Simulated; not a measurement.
`[F][GaH][SH]` + `B1C[SiH2]1` → `[SH][GaH2]` + `F[SiH]1BC1`  (redistribution)

Gas-phase electronic energies from the program, PBE0-D4/def2-TZVP geometries. CCSD(T)/CBS is the MP2 limit (def2-TZVPP, def2-QZVPP) plus CCSD(T) − MP2 in def2-TZVPP, frozen cores. DFT in def2-TZVPP. For Ga outer-core shells are correlated without core-valence functions, which leaves a few kJ/mol of doubt a bond. Scalar relativity is left out up to krypton. One conformer a species, not always the lowest.

```tsv
species	ωB97M-V energy (Eh)
`[F][GaH][SH]`	-2424.07310
`B1C[SiH2]1`	-355.34258
`[SH][GaH2]`	-2324.74584
`F[SiH]1BC1`	-454.68083
```

Q: Work out ΔE.

A: ΔE = (-2324.74584) + (-454.68083) − (-2424.07310) − (-355.34258) = -0.01099 Eh = -28.9 kJ/mol. CCSD(T)/CBS gives -27.6 kJ/mol.

Largest T1 diagnostic among the species: 0.014.

Leaving LDA and LC-ωPBE aside and taking each functional with its dispersion term where it has one, the values, not all of them listed here, spread over 13.4 kJ/mol, from B97M-V to revPBE-D4. LDA lies −8.9 kJ/mol from PBE without D4. At CCSD(T), def2-SVP lies +28.8 kJ/mol from the extrapolated value and def2-TZVPP +4.8 kJ/mol. From BLYP to BHLYP (50 % exact exchange), in def2-TZVPP and without D4, ΔE moves by −5.9 kJ/mol.

Wall-clock times of runs on species here (5 to 8 atoms): revPBE-D4/def2-TZVPP single point (4 runs), 1 to 2.1 s each; PBE0-D4/def2-TZVP vibrational analysis (4 runs), 30 to 94 s each. They ran on 2 threads of Arm Neoverse V1 or Arm Neoverse V2 (where recorded). Some hosts were shared, and the program was a development build.
